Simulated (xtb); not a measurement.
C3H8N, charge -1, singlet, geometry from GFN2-xTB (a state made from the parent by changing its charge); GFN1-xTB (xtb).

The xtb input:
```
$ xtb mol.xyz --gfn 1 --chrg -1 --uhf 0 --json

# file mol.xyz
12

C      1.49656741     0.65737839     0.26214339
C      0.61023870    -0.58556102    -0.14877803
N     -0.64451027    -0.33232334    -0.69933552
C     -1.56765804     0.11016629     0.25612511
H      2.47787477     0.33959741     0.62663103
H      1.62968732     1.30947445    -0.59978361
H      0.99771043     1.22067626     1.04843187
H      1.20936784    -1.15145308    -0.88689697
H      0.58127136    -1.22689797     0.80281889
H     -1.41794612     1.16460312     0.67191495
H     -1.62321626    -0.53509755     1.19684204
H     -2.57806597     0.11345894    -0.18155247
```

Problem. Write the output that xtb gives for this input, abridged.

Solution. 
```
   ID    Z sym.   atoms
    1    6 C      1, 2, 4
    2    7 N      3
    3    1 H      5-12

           -------------------------------------------------
          |                Calculation Setup                |
           -------------------------------------------------

           -------------------------------------------------
          |                 G F N 1 - x T B                 |
           -------------------------------------------------

          ...................................................
          :                      SETUP                      :
          :.................................................:
          :  # basis functions                  32          :
          :  # atomic orbitals                  32          :
          :  # shells                           24          :
          :  # electrons                        26          :
          :  # halogen bonds                     0          :
          :  max. iterations                   250          :
          :  Hamiltonian                  GFN1-xTB          :
          :  restarted?                      false          :
          :  GBSA solvation                  false          :
          :  PC potential                    false          :
          :  electronic temp.          300.0000000     K    :
          :  accuracy                    1.0000000          :
          :  -> integral cutoff          0.2500000E+02      :
          :  -> integral neglect         0.1000000E-07      :
          :  -> SCF convergence          0.1000000E-05 Eh   :
          :  -> wf. convergence          0.2000000E-04 e    :
          :  Broyden damping             0.4000000          :
          :  net charge                         -1          :
          :  unpaired electrons                  0          :
          ...................................................

 iter      E             dE          RMSdq      gap      omega  full diag
   1    -14.0914921 -0.140915E+02  0.784E+00    4.77       0.0  T
   2    -14.1333391 -0.418469E-01  0.463E+00    3.85       1.0  T
   3    -14.1342771 -0.938081E-03  0.963E-01    3.41       1.0  T
   4    -14.1356369 -0.135975E-02  0.104E-01    3.60       1.0  T
   5    -14.1357074 -0.705097E-04  0.206E-02    3.56       1.4  T
   6    -14.1357099 -0.247384E-05  0.176E-03    3.57      16.4  T
   7    -14.1357099 -0.115045E-07  0.106E-03    3.57      27.2  T
   8    -14.1357099 -0.649647E-08  0.674E-05    3.57     428.5  T
   9    -14.1357099 -0.188649E-10  0.359E-05    3.57     804.2  T

   *** convergence criteria satisfied after 9 iterations ***

         :::::::::::::::::::::::::::::::::::::::::::::::::::::
         ::                     SUMMARY                     ::
         :::::::::::::::::::::::::::::::::::::::::::::::::::::
         :: total energy             -13.987133594129 Eh    ::
         :: gradient norm              0.054002252382 Eh/a0 ::
         :: HOMO-LUMO gap              3.574890957672 eV    ::
         ::.................................................::
         :: SCC energy               -14.135709888555 Eh    ::
         :: -> electrostatic           0.165717742181 Eh    ::
         :: repulsion energy           0.151821834794 Eh    ::
         :: dispersion energy         -0.003245540368 Eh    ::
         :: halogen bond corr.         0.000000000000 Eh    ::
         :: add. restraining           0.000000000000 Eh    ::
         :: total charge              -1.000000000000 e     ::
         :::::::::::::::::::::::::::::::::::::::::::::::::::::

           -------------------------------------------------
          |                Property Printout                |
           -------------------------------------------------

    * Orbital Energies and Occupations

         #    Occupation            Energy/Eh            Energy/eV
      -------------------------------------------------------------
         1        2.0000           -0.4561603             -12.4128
[...]
         6        2.0000           -0.3301198              -8.9830
         7        2.0000           -0.2957603              -8.0480
         8        2.0000           -0.2888773              -7.8608
         9        2.0000           -0.2826543              -7.6914
        10        2.0000           -0.2651179              -7.2142
        11        2.0000           -0.2277301              -6.1969
        12        2.0000           -0.1297177              -3.5298
        13        2.0000           -0.0703975              -1.9156 (HOMO)
        14                          0.0609773               1.6593 (LUMO)
        15                          0.0878167               2.3896
        16                          0.1067998               2.9062
        17                          0.1237828               3.3683
        18                          0.1256699               3.4197
        19                          0.1465121               3.9868
        20                          0.1634557               4.4479
        21                          0.1745081               4.7486
        22                          0.2783462               7.5742
        23                          0.3765173              10.2456
        24                          0.4078033              11.0969
       ...                                ...                  ...
        32                          0.6443950              17.5349
      -------------------------------------------------------------
                  HL-Gap            0.1313748 Eh            3.5749 eV
             Fermi-level           -0.0047101 Eh           -0.1282 eV

  Mulliken/CM5 charges         n(s)   n(p)   n(d)
     1C    -0.11934 -0.26607   1.015  3.104  0.000
     2C     0.15982  0.12704   0.993  2.847  0.000
     3N    -0.74518 -0.94475   1.529  4.216  0.000
     4C     0.12970  0.06172   0.968  2.902  0.000
     5H    -0.03793  0.01273   1.038  0.000  0.000
     6H    -0.01406  0.03919   1.014  0.000  0.000
     7H    -0.00628  0.04719   1.006  0.000  0.000
     8H    -0.06292  0.00108   1.063  0.000  0.000
     9H    -0.07385 -0.01658   1.074  0.000  0.000
    10H    -0.08281 -0.02946   1.083  0.000  0.000
    11H    -0.07869 -0.02433   1.079  0.000  0.000
    12H    -0.06846 -0.00775   1.068  0.000  0.000

Wiberg/Mayer (AO) data.
largest (>0.10) Wiberg bond orders for each atom

 ---------------------------------------------------------------------------
     #   Z sym  total        # sym  WBO       # sym  WBO       # sym  WBO
 ---------------------------------------------------------------------------
     1   6 C    3.975 --     5 H    0.991     6 H    0.989     7 H    0.989
                             2 C    0.935
     2   6 C    3.985 --     3 N    1.097     8 H    0.976     9 H    0.947
                             1 C    0.935
     3   7 N    2.446 --     2 C    1.097     4 C    1.065
     4   6 C    3.990 --     3 N    1.065    12 H    0.984    10 H    0.957
                            11 H    0.955
     5   1 H    1.018 --     1 C    0.991
     6   1 H    1.029 --     1 C    0.989
     7   1 H    1.019 --     1 C    0.989
     8   1 H    1.045 --     2 C    0.976
     9   1 H    1.011 --     2 C    0.947
    10   1 H    1.026 --     4 C    0.957
    11   1 H    1.015 --     4 C    0.955
    12   1 H    1.049 --     4 C    0.984
 ---------------------------------------------------------------------------

Topologies differ in total number of bonds
Writing topology from bond orders to xtbtopo.mol

 dipole moment from electron density (au)
     X       Y       Z
   0.9388   0.4639   1.2458  total (Debye):    4.137

           -------------------------------------------------
          | TOTAL ENERGY              -13.987133594129 Eh   |
          | GRADIENT NORM               0.054002252382 Eh/α |
          | HOMO-LUMO GAP               3.574890957672 eV   |
           -------------------------------------------------

normal termination of xtb
```
